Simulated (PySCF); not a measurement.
# Finite-field polarisability of Po⁻ (polonium, charge -1)

[Xe] 4f14 5d10 6s2 6p5, 2P determinant. All numbers are calculated (PySCF 2.14, scalar relativity through the core potential, in aug-cc-pVQZ-PP with ECP60MDF (7s7p5d3f2g, 92 functions)). Frozen: 5s2 5p6 5d10. Energy changes in a uniform field (μhartree):

| axis | F (au) | HF | MP2 | CCSD | CCSD(T) |
| --- | --- | --- | --- | --- | --- |
| x | 0.0016 | -101.714 | -109.531 | -108.403 | -110.872 |
| x | 0.0032 | -407.135 | -438.485 | -433.997 | -443.908 |
| y | 0.0013 | -93.091 | -99.933 | -98.038 | -100.858 |
| y | 0.0026 | -372.857 | -400.243 | -392.695 | -404.017 |
| z | 0.0013 | -93.091 | -99.933 | -98.038 | -100.858 |
| z | 0.0026 | -372.857 | -400.243 | -392.695 | -404.017 |

Task: Derive α along x at CCSD(T) from the two fields.

Result: With ΔE = −αF²/2 − γF⁴/24, α = −(16 ΔE(F) − ΔE(2F))/(6F²) = 86.59 bohr³.

Task: And the mean polarisability at each level?

Result: HF 99.89, MP2 107.3, CCSD 105.5, CCSD(T) 108.4 bohr³.

The polarisability of an anion needs two sets of diffuse s and p functions; this basis lacks them, so these values show the method and not the converged property.

Spin-orbit coupling, absent here, splits the open shell strongly.
